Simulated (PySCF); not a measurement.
# Electric field gradients and quadrupole coupling constants

Species: C3H13N3OSi2.
Cartesian coordinates in Å at the GFN2-xTB level; atoms count from 1:
```xyz
22
C3H13N3OSi2 angstrom
C     -2.030   -0.732    0.954
N     -1.710    0.307    0.010
C     -2.725    1.313   -0.085
Si    -0.127    0.517   -0.607
N      0.453   -1.008   -1.126
C      1.859   -1.295   -0.941
Si     2.436   -0.286    0.567
O      3.933    0.347    0.465
N      1.172    0.878    0.495
H     -2.142   -0.331    1.969
H     -1.234   -1.471    0.954
H     -2.971   -1.218    0.675
H     -3.680    0.861   -0.375
H     -2.874    1.833    0.871
H     -2.444    2.046   -0.836
H     -0.201    1.606   -1.590
H      0.041   -1.477   -1.916
H      2.439   -1.029   -1.837
H      1.993   -2.370   -0.795
H      2.547   -1.052    1.803
H      4.156    0.963   -0.227
H      1.095    1.617    1.170
```

Field gradients from the PBE0/pcSseg-1 density (PySCF, non-relativistic), principal values in atomic units, ordered |Vxx| ≤ |Vyy| ≤ |Vzz|:

```
atom      Vxx      Vyy      Vzz
  N2   0.3096   0.7419  -1.0514
  N5   0.2751   0.7560  -1.0311
  O8  -0.4492  -1.0514   1.5005
  N9   0.1136   0.5245  -0.6381
```

Find the asymmetry η = (Vxx − Vyy)/Vzz and the couplings χ = eQV/h (234.96 MHz × Q in barn × V in au), with Q(14N) = 0.02044 b, Q(17O) = −0.0256 b.

```csv
atom,environment,nucleus,η,χzz (MHz),χxx (MHz),χyy (MHz)
N2,silicon-bound nitrogen,14N,0.41,-5.05,1.49,3.56
N5,silicon-bound nitrogen,14N,0.47,-4.952,1.321,3.631
O8,silanol oxygen,17O,0.40,-9.03,2.70,6.32
N9,nitrogen bridging silicon atoms,14N,0.64,-3.065,0.546,2.519
```

What is Vzz at O8 in SI units (1 au = 9.71736 × 10²¹ V/m²)?

1.5005 au = 14.581 × 10²¹ V/m².

What couplings would deuterons (Q(2H) = 0.00286 b) have in place of the hydrogens, at this geometry?

```
atom  bonded to  bond length (Å)  Vzz (au)     η  χzz (kHz)
 H10         C1            1.098    0.2936  0.05        197
 H11         C1            1.086    0.3093  0.06        208
 H12         C1            1.095    0.2976  0.06        200
 H13         C3            1.096    0.2964  0.05        199
 H14         C3            1.098    0.2923  0.05        196
 H15         C3            1.086    0.3127  0.06        210
 H16        Si4            1.470    0.1558  0.04        105
 H17         N5            1.008    0.4267  0.17        287
 H18         C6            1.100    0.2952  0.06        198
 H19         C6            1.094    0.3053  0.06        205
 H20        Si7            1.458    0.1640  0.01        110
 H21         O8            0.954    0.5121  0.05        344
 H22         N9            1.004    0.4465  0.12        300
```

Geometry: GFN2-xTB, one conformer, isolated molecule. GFN2-xTB bond lengths can be off by several hundredths of an ångström, more for odd bonds, and the gradients follow them. The basis is small and wasn't made for field gradients, so the couplings can be 20 % off.

The PBE0/pcSseg-1 NMR shielding run behind this (22 atoms in its input) took 88 s of wall time on one thread of Arm Neoverse N1, with a peak memory of 1.1 GiB. The host was shared, so the time is rough.
